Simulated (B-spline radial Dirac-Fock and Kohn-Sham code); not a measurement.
X-ray lines that fill the L2 vacancy in Mt⁴⁺

System: the Mt⁴⁺ ion in the configuration [Rn] 5f14 6d5 (predicted ground configuration).

Input file task.json (cfg lists n, l and occupation; rrms is the nuclear radius in fm):

```json
{"items": [{
  "Z": 109,
  "q": 4,
  "cfg": [[1, 0, 2], [2, 0, 2], [2, 1, 6], [3, 0, 2], [3, 1, 6], [3, 2, 10], [4, 0, 2], [4, 1, 6], [4, 2, 10], [4, 3, 14], [5, 0, 2], [5, 1, 6], [5, 2, 10], [5, 3, 14], [6, 0, 2], [6, 1, 6], [6, 2, 5]],
  "A": 277,
  "rrms": 6.0196,
  "do": ["binding", "quiet", "decay"],
  "holes": ["K", "L1", "L2", "L3", "M1", "M2", "M3", "M4", "M5", "N1", "N2", "N3", "N4", "N5", "N6", "N7"]
}]}
```

Run with: `python xray_run.py task.json out`

Level of theory: one-electron (LDA, Dirac) transition rates at Dirac-Fock energies; a radial B-spline solver.

```
 line  multipole  energy (eV)  width (meV)  share (%)
L2-L3         M1       9174.6         4.10     0.0415
   Lη         E1      25118.9          219       2.22
L2-M3         E2      27836.4         15.0      0.152
  Lβ1         E1      28593.4         7170       72.6
L2-M5         M2      28982.4         2.33     0.0235
  Lγ5         E1      31979.5         63.6      0.644
L2-N3         E2      32847.7         5.13     0.0519
  Lγ1         E1      33216.1         1860       18.9
L2-N6         E2      33806.2         16.9      0.171
L2-O1         E1      34016.0         18.9      0.191
  Lγ6         E1      34449.4          459       4.64
L2-P1         E1      34593.4         4.45     0.0450
L2-O6         E2      34657.6         3.58     0.0363
L2-P4         E1      34710.3         30.6      0.309
```

The listed lines hold 100.0 % of the radiative rate. The radiative width is 9.88 eV in the length form and 10.2 eV in the velocity form; the two differ because the transition energies are not eigenvalue differences of the potential that gave the orbitals.

Values without a named source are computed, but for edge energies of neutral atoms, which are taken from tables.
